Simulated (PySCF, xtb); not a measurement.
B(H)2(F)(NH3) (BFH5N), SMILES BF.N (of its parts, which are bonded in the computed structure), neutral, multiplicity 1.

The structure is a stationary point at B3LYP-D3(BJ)/def2-TZVP.

These are C-PCM-M06-2X/def2-SVP (PySCF) values and carry that method's errors.

The values are the electrostatic part of the solvation free energy, E(continuum) − E(gas) at the gas-phase geometry, in a cavity of scaled van der Waals radii (PySCF's table); cavitation and dispersion terms are not included. In vacuum the orbital gap is 10.10 eV. The dipole moment in vacuum is 5.89 D.

Computed values in water (ε = 78.36), methanol (ε = 32.61), 2-propanol (ε = 19.26):
```
solvent         ε  ΔG(elec) (kcal/mol)  dipole (D)  gap (eV)
----------  -----  -------------------  ----------  --------
water       78.36                -15.0        6.85     11.74
methanol    32.61                -14.7        6.83     11.71
2-propanol  19.26                -14.4        6.81     11.67
```

For comparison, GFN2-xTB/ALPB(water) (xtb, at the GFN2-xTB geometry, all terms of that model) gives -16.4 kcal/mol.
